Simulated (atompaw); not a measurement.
# Scattering properties, PAW (atompaw) potential for manganese

atompaw 4.2.0.5 input, output lines left out:

```
Mn 25
GGA-PBE scalarrelativistic loggrid 1500 logderivrange -9 5 351
4 4 3 0 0 0
4 0 1
4 1 0
3 2 5
0 0 0
c
c
v
v
c
v
v
v
2
1.50 1.25 1.00 1.45
n
n
y
-0.25
n
custom polynom vanderbiltortho sinc
3 1 troulliermartins
1.15
1.50
0.95
1.50
1.40
1.50
```

The phase is arctan(r·u′/u) with u = r·R(r), unwrapped; energies in Ry, scanned from -9 to 5 Ry. A pole is an energy at which the radial function vanishes at the test radius. The pseudo phase is shifted by a multiple of π to meet the all-electron one at the reference energy, and phase errors are pseudo minus all-electron; the curves can meet again beyond the range given. Levels narrower than the energy grid can be missing from the lists of poles.

```
channel  radius (bohr)  reference energy (Ry)  poles, all-electron  poles, pseudo  unbroken range about the reference energy with phases within 0.05 rad  phase error 1 Ry above the reference energy (rad)
      s           1.51                  -0.87                -6.15          -6.16                                                              below 3.0                                             -0.000
      p           1.51                  -0.53                -3.62          -3.62                                                              below 3.0                                             -0.001
      d           1.51                  -1.10                 0.34     0.33, 2.73                                                              below 1.6                                             -0.000
```

Phases in the s channel:

| E (Ry) | all-electron | pseudo |
| --- | --- | --- |
| -9.00 | 1.163 | 1.162 |
| -8.52 | 1.071 | 1.070 |
| -8.04 | 0.861 | 0.860 |
| -7.56 | 0.121 | 0.119 |
| -7.08 | -1.081 | -1.081 |
| -6.60 | -1.445 | -1.445 |
| -6.12 | -1.577 | -1.578 |
| -5.64 | -1.647 | -1.648 |
| -5.16 | -1.693 | -1.694 |
| -4.68 | -1.728 | -1.728 |
| -4.20 | -1.756 | -1.757 |
| -3.72 | -1.782 | -1.782 |
| -3.24 | -1.807 | -1.807 |
| -2.76 | -1.832 | -1.832 |
| -2.28 | -1.858 | -1.858 |
| -1.80 | -1.886 | -1.887 |
| -1.32 | -1.918 | -1.918 |
| -0.84 | -1.955 | -1.955 |
| -0.36 | -1.999 | -2.000 |
| 0.12 | -2.053 | -2.054 |
| 0.60 | -2.121 | -2.122 |
| 1.08 | -2.210 | -2.213 |
| 1.56 | -2.330 | -2.336 |
| 2.04 | -2.495 | -2.508 |
| 2.52 | -2.724 | -2.751 |
| 3.00 | -3.025 | -3.072 |
| 3.48 | -3.364 | -3.431 |
| 3.96 | -3.674 | -3.749 |
| 4.44 | -3.916 | -3.989 |
| 4.92 | -4.091 | -4.160 |

Time and hardware: the atompaw run behind this needed 3.3 s on one thread (processor not recorded).
